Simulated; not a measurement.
System: diphosphane, P$_{2}$H$_{4}$, net charge 0, singlet state. SMILES: PP
Geometry: optimised at B3LYP-D3(BJ)/def2-TZVP.

B3LYP/6-31G* beside other levels, property by property. Set-up: each state is the SCF solution reached for its charge and spin; 6-311+G** with 5d, 6d on Na to Ar; spin-orbit terms left out; no dispersion term unless named; six Cartesian d functions in 6-31G* and its kin unless marked 5d; frozen cores in correlated levels; UHF or UKS for open shells; non-relativistic; atomisation electronic, to ground-state atoms. CBS marks a two-point X^-3 extrapolation of the correlation energy; Hartree-Fock from the larger set. [CCSD(T)-MP2]/basis is that difference in the basis named. First-principles rows: single points at B3LYP-D3(BJ) geometries, with unscaled harmonic terms from B3LYP/6-31G* at its own minima, enthalpies of formation by atomisation with measured atoms. Levels can end on unlike triplets.

Coupled cluster is a level with limits of its own, used here on species with T1 under 0.025 (0.045 for open shells) and stable references: (a) RI-MP2/CBS(aug-cc-pV(T+d)Z,aug-cc-pV(Q+d)Z)+[CCSD(T)-MP2]/aug-cc-pV(T+d)Z; (b) CCSD(T)/CBS(cc-pV(T+d)Z,cc-pV(Q+d)Z).

| property | B3LYP/6-31G* | PBE/6-31G* | B3LYP/6-311+G** | MP2/6-31G* | to compare with |
|---|---|---|---|---|---|
| vertical ionisation energy to the doublet (eV) | 9.04 | 8.90 | 9.08 | 8.81 | 9.28 coupled cluster (a) |
| atomisation energy (kcal/mol) | 362.4 | 361.6 | 364.7 | 292.8 | 370.3 coupled cluster (b) |
| vertical triplet-singlet gap, E(triplet) - E(singlet) (eV) | 4.33 | 4.16 | 4.30 | 4.48 | 4.45 coupled cluster (a) |
| enthalpy of formation at 298 K (kcal/mol) | 13.8 | 14.6 | 11.5 | 83.3 | 5.9 coupled cluster (b) |

As the rows show:
- vertical ionisation energy to the doublet: B3LYP/6-31G* lies 0.24 eV below coupled cluster.
- atomisation energy: B3LYP/6-31G* lies 7.9 kcal/mol below coupled cluster.
- vertical triplet-singlet gap, E(triplet) - E(singlet): B3LYP/6-31G* lies 0.12 eV below coupled cluster.
- enthalpy of formation at 298 K: B3LYP/6-31G* lies 7.9 kcal/mol above coupled cluster.

The properties are those with a value to compare with, at most eight drawn at random. No case is left out for the size of its miss. Left out are saddle points of the reference geometry, anions that the best level run finds unbound, excited spin states, species near biochemistry, cases with under five habitual levels, runs that failed or whose electronic state is in doubt, and table entries that another table contradicts.
